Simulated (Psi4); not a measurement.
C$_{4}$H$_{15}$NSi$_{3}$, triplet, geometry from GFN2-xTB of the parent state (a higher spin typed on purpose: for a closed-shell molecule this is an excited state).

Input for Psi4:
```
memory 2 GB

molecule mol {
0 3
N     2.558663   -1.104039   -0.052295
Si    1.151756   -0.777232   -0.993753
C     0.095763    0.481230   -0.021991
Si    0.974781    2.175051    0.009332
C    -0.180609    0.011733    1.411859
C    -1.111221   -1.203347    1.385201
Si   -2.351513   -0.791740    0.001935
C    -1.282461    0.618056   -0.700577
H     2.444040   -1.411896    0.899512
H     3.300147   -1.628535   -0.485488
H     0.351848   -1.964501   -1.353139
H     1.661500   -0.189388   -2.235620
H     0.121076    3.121370    0.743185
H     2.269693    2.095435    0.684415
H     1.145778    2.674124   -1.356598
H     0.749592   -0.204607    1.943438
H    -0.683938    0.815480    1.960745
H    -1.564077   -1.365176    2.362677
H    -0.543299   -2.103112    1.146243
H    -3.641466   -0.321422    0.521946
H    -2.573883   -1.903877   -0.926774
H    -1.737674    1.579456   -0.444513
H    -1.189139    0.603786   -1.786109
}

set {
  basis 6-31g
  reference uhf
}

energy('mp2')
print_variables()
```

Problem. What does this run give for the number of basis functions, MP2 correlation energy, SCF-reference <S^2>, total energy?

Solution. 
- number of basis functions = 114
- MP2 correlation energy = -0.6673 Eh
- SCF-reference <S^2> = 2.015
- total energy = -1081.5665 Eh

These values belong to the state on which the SCF converged, which isn't shown to be the lowest.
